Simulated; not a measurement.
Trend from Ne+ to Rn+: ionisation energy by Delta-SCF between NIST ground configurations, and size. Method: Dirac Kohn-Sham, LDA (Slater exchange, Perdew-Wang correlation), spin-unpolarised, spherical densities, finite nucleus; open shells fill j = l - 1/2 first; Fermi nuclear charge, rms radius of each element as measured or else 0.836 A^(1/3) + 0.57 fm; computed with a radial shooting solver on a logarithmic mesh with Libxc functionals.

species	configuration	configuration of the ion	IE (eV)	NIST (eV)	kind	r at 0.001 e/bohr^3 (bohr)
Ne+	[He] 2s2 2p5	[He] 2s2 2p4	43.358	40.963	exp.	2.63
Ar+	[Ne] 3s2 3p5	[Ne] 3s2 3p4	28.652	27.630	exp.	3.44
Kr+	[Ar] 3d10 4s2 4p5	[Ar] 3d10 4s2 4p4	25.042	24.360	exp.	3.73
Xe+	[Kr] 4d10 5s2 5p5	[Kr] 4d10 5s2 5p4	21.399	20.975	semi-emp.	4.11
Rn+	[Hg] 6p5	[Hg] 6p4	19.277	19.0	theory	4.26

Reference values: NIST Atomic Spectra Database (exp. = measured, semi-emp. = semi-empirical, theory = theoretical value adopted there). Spin polarisation and multiplet splitting are left out, so open shells lie too high by an amount that depends on their filling.

Beside tabulated values, note that spin-unpolarised runs miss the spin-polarisation part of the exchange energy of open shells.

Cost: 10 timed runs behind this needed 0.04 to 0.16 s of wall time each (median 0.09 s), on one thread (processor not recorded).
